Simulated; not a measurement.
Results of a calculation; reference values are marked as such.
Ar XV, 4 electrons, occupied as [He] 2s1 2p1 (not the ground configuration).

Code: a radial shooting solver on a logarithmic mesh with Libxc functionals. Model: scalar-relativistic Kohn-Sham, PBE, spin-polarised, spherical densities, finite nucleus; open shells are filled with parallel spins first; Fermi nuclear charge, rms radius 3.4274 fm.

Energy parts (eV):
part                      energy
total                 -10289.833
kinetic                10368.369
electron-nucleus      -21408.853
Hartree                 1150.626
exchange-correlation    -399.975

Orbitals (lengths in bohr, moments of r in powers of bohr; r(max) is where P^2 peaks):
orbital  occ.  eigenvalue (eV)   r(max)
1s up       1        -3819.672  0.05592
1s down     1        -3810.930  0.05591
2s up       1        -830.3680   0.3111
2p up       1        -790.1011   0.2487

The highest occupied level is 2p up at -790.10 eV. The electron density at the nucleus is 4252 e/bohr^3 (large components only). Spin moment in Bohr magnetons: 2. Summed over all electrons, <r^2> = 0.2906 bohr^2, which gives a Langevin (diamagnetic) susceptibility term of -0.23 x 10^-6 cm^3/mol. The spin density at the nucleus is 215.4 e/bohr^3 (1s -2.4, 2s 217.7). The density falls to 0.001 e/bohr^3 at r = 1.01 bohr.

Run time: the run behind this took 0.06 s of wall time on one thread (processor not recorded).
